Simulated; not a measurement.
A set of 12 reactions (group exchange), with CCSD(T)/CBS values in kJ/mol:

```csv
reaction,ΔE
`I[SiH]1CS1` + `CC[SiH3]` → `[SiH3][SiH]1CS1` + `CCI`,106.9
`BrBBr` + CH₃OH → `OCBBr` + HBr,70.2
`F[SiH](F)C#C[SiH3]` + `F[SiH2]C[SiH3]` → `F[SiH]([SiH3])C[SiH3]` + `C#C[SiH](F)F`,40.5
`CC/C=C/CC` + `N[SiH](O)Br` → `CC[Si](N)(O)Br` + `C=CCC`,-34.0
`CCCO` + `FBO[SiH3]` → `OCB(F)O[SiH3]` + `CC`,-33.9
`[SiH3][N]1[CH2][AlH]1` + `ClC1=CB1` → `[SiH3]C1=C(Cl)B1` + `[CH2]1[NH][AlH]1`,51.0
`COB(C)N` + `COC1CO1` → `COB(C)OC` + `NC1CO1`,-28.0
`CCC#CF` + `CCC` → `CCC#CCCC` + H–F,-131.0
`NCBBr` + `CC(=O)O` → `NCBO` + `CC(=O)Br`,-24.1
`C[Se][AsH2]` + `CC#N` → `C[Se]CC#N` + `[AsH3]`,80.9
`[SiH3]O[CH2][AlH][Cl]` + `N[CH2][GeH3]` → `N[CH]([SiH3])[GeH3]` + `O[CH2][AlH][Cl]`,100.6
`CBC` + `N[SiH](N)O` → `CB[SiH](N)N` + CH₃OH,259.5
```

Gas-phase electronic energies from the program, PBE0-D4/def2-TZVP geometries. CCSD(T)/CBS is the MP2 limit (def2-TZVPP, def2-QZVPP) plus CCSD(T) − MP2 in def2-TZVPP, frozen cores. This one scheme is used for every species. Functionals use def2-TZVPP. Elements past krypton have def2 core potentials. For As, Br, Ge, I, Se outer-core shells are correlated without core-valence functions, which leaves a few kJ/mol of doubt a bond. Scalar relativity is left out up to krypton. One conformer a species, not always the lowest.

Task: Give the mean, mean absolute and largest difference (level minus CCSD(T)/CBS, kJ/mol) for: PBE-D4, PBE0-D4, ωB97X-V, ωB97M-V, B2PLYP, PBE, r2SCAN, PBE0, MP2/def2-TZVPP, SCS-MP2/def2-TZVPP, CCSD/def2-TZVPP, MP2/def2-QZVPP, SCS-MP2/def2-QZVPP, MP2/CBS(def2). (Estimate.)

Result: the program gave:
```
             level  mean  mean absolute  largest
            PBE-D4  -4.3            9.0     21.0
           PBE0-D4  -1.5            5.8     14.4
           ωB97X-V   0.9            4.2     19.2
           ωB97M-V   1.5            3.9     15.9
            B2PLYP   2.7            3.9     16.0
               PBE  -2.4            9.3     28.0
            r2SCAN   1.5            4.0     20.2
              PBE0   0.3            6.0     20.8
    MP2/def2-TZVPP   2.3            4.7     11.1
SCS-MP2/def2-TZVPP   3.1            4.3     12.2
   CCSD/def2-TZVPP   1.3            2.4      7.8
    MP2/def2-QZVPP   2.4            4.9     12.4
SCS-MP2/def2-QZVPP   3.2            4.1     11.7
     MP2/CBS(def2)   2.3            5.0    -13.1
```

The largest T1 diagnostic in the set is 0.015, for `[CH2]1[NH][AlH]1` (customary mark 0.02).

CCSD(T)/CBS is a level of theory with its own doubt, and the functionals carry their triple-zeta basis error, so these figures describe this set and don't rank the functionals.

Wall-clock times of runs on species here (2 to 19 atoms): PBE-D4/def2-TZVPP single point (47 runs), 0.2 to 13 s each on 2 to 4 threads, plus one NVIDIA H100 GPU for 5 of the runs; B97M-V/def2-TZVPP single point (35 runs), 0.45 to 25 s each on 2 to 4 threads, plus one NVIDIA H100 GPU for 2 of the runs; PBE0-D4/def2-TZVP relaxation (47 runs), 0.76 s to 4.7 min each on 2 to 4 threads, plus one NVIDIA H100 GPU for 6 of the runs; PBE0-D4/def2-TZVP vibrational analysis (33 runs), 1.2 s to 9.6 min each on 2 to 4 threads. They ran on various AMD EPYC, Arm Neoverse and Intel Xeon processors (where recorded). Some hosts and some GPUs were shared, and the program was a development build.
